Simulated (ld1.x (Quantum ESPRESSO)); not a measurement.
**Es (Z = 99), TM: configuration errors across variants**

ld1.x (Quantum ESPRESSO) 7.5 input, shortened:

```
&input
   title='Es', zed=99., rel=2, dft='PBE', iswitch=3,
   config='[Rn] 5f10 6d1 7s0 7p0', rel_dist='average'
 /
 &inputp
   pseudotype=2, tm=.true., lloc=2,
   nlcc=.true., new_core_ps=.true., rcore=1.40
 /
3
6S  1  0   2.00   0.00  1.35  1.35  0.0
6P  2  1   6.00   0.00  2.45  2.45  0.0
6D  3  2   1.00   0.00  3.60  3.60  0.0
 &test
   configts(1)='6s2 6p6 6d1 7s0 7p0'
 /
```

Open shells are filled in proportion to 2j + 1 (rel_dist='average').

All-electron excitation energies from the reference (eV): (1) 6s2 6p6 6d1 7s2 7p0 -20.900; (2) 6s2 6p6 6d1 7s1 7p0 -13.405; (3) 6s2 6p6 6d0 7s0 7p0 18.912; (4) 6s2 6p6 6d2 7s1 7p0 -17.809; (5) 6s2 6p6 6d0 7s2 7p1 -19.936; (6) 6s2 6p5 6d1 7s2 7p0 13.158; (7) 6s2 6p6 6d2 7s0 7p0 -10.662.

The file “base” misses its own reference levels by 0.6 eV. The file “wave 6p (bound): rc 2.45 bohr becomes 6p (bound): rc 1.64 bohr” misses its own reference levels by 0.6 eV. The file “wave 6p (bound): rc 2.45 bohr becomes 6p (bound): rc 1.84 bohr” misses its own reference levels by 0.6 eV. The file “wave 6p (bound): rc 2.45 bohr becomes 6p (bound): rc 2.08 bohr” misses its own reference levels by 0.6 eV. The file “wave 6p (bound): rc 2.45 bohr becomes 6p (bound): rc 2.70 bohr” misses its own reference levels by 0.6 eV. The file “wave 6p (bound): rc 2.45 bohr becomes 6p (bound): rc 2.96 bohr” misses its own reference levels by 0.6 eV. The file “wave 6p (bound): rc 2.45 bohr becomes 6p (bound): rc 3.08 bohr” misses its own reference levels by 0.6 eV. The file “wave 6p (bound): rc 2.45 bohr becomes 6p (bound): rc 3.36 bohr” misses its own reference levels by 0.6 eV. The file “wave 6p (bound): rc 2.45 bohr becomes 6p (bound): rc 3.72 bohr” misses its own reference levels by 0.6 eV.

Errors AE − PS in meV (a dash: test not solved or not reliable):

| change | (1) | (2) | (3) | (4) | (5) | (6) | (7) | bound ghosts |
| --- | --- | --- | --- | --- | --- | --- | --- | --- |
| base | +1385 | +943 | -53 | +621 | +1784 | +2526 | -58 | none |
| wave 6p (bound): rc 2.45 bohr becomes 6p (bound): rc 1.64 bohr | +1374 | +938 | -56 | +616 | +1746 | +2506 | -59 | none |
| wave 6p (bound): rc 2.45 bohr becomes 6p (bound): rc 1.84 bohr | +1376 | +939 | -55 | +617 | +1752 | +2514 | -59 | none |
| wave 6p (bound): rc 2.45 bohr becomes 6p (bound): rc 2.08 bohr | +1379 | +940 | -55 | +618 | +1763 | +2524 | -59 | none |
| wave 6p (bound): rc 2.45 bohr becomes 6p (bound): rc 2.70 bohr | +1387 | +944 | -52 | +623 | +1794 | +2523 | -58 | none |
| wave 6p (bound): rc 2.45 bohr becomes 6p (bound): rc 2.96 bohr | +1388 | +944 | -51 | +624 | +1797 | +2521 | -57 | none |
| wave 6p (bound): rc 2.45 bohr becomes 6p (bound): rc 3.08 bohr | +1389 | +945 | -51 | +624 | +1795 | +2520 | -57 | none |
| wave 6p (bound): rc 2.45 bohr becomes 6p (bound): rc 3.36 bohr | +1387 | +944 | -52 | +623 | +1783 | +2522 | -58 | none |
| wave 6p (bound): rc 2.45 bohr becomes 6p (bound): rc 3.72 bohr | +1381 | +941 | -54 | +618 | +1744 | +2530 | -59 | none |

Problem. Give the same row for: wave 6p (bound): rc 2.45 bohr becomes 6p (bound): rc 2.34 bohr.

Solution. +1383, +942, -54, +620, +1778, +2528, -58; bound ghosts: none.

Run times: 10 timed runs behind this took 2.9 to 4.2 s of wall time each (median 2.9 s), on one thread (processor not recorded).
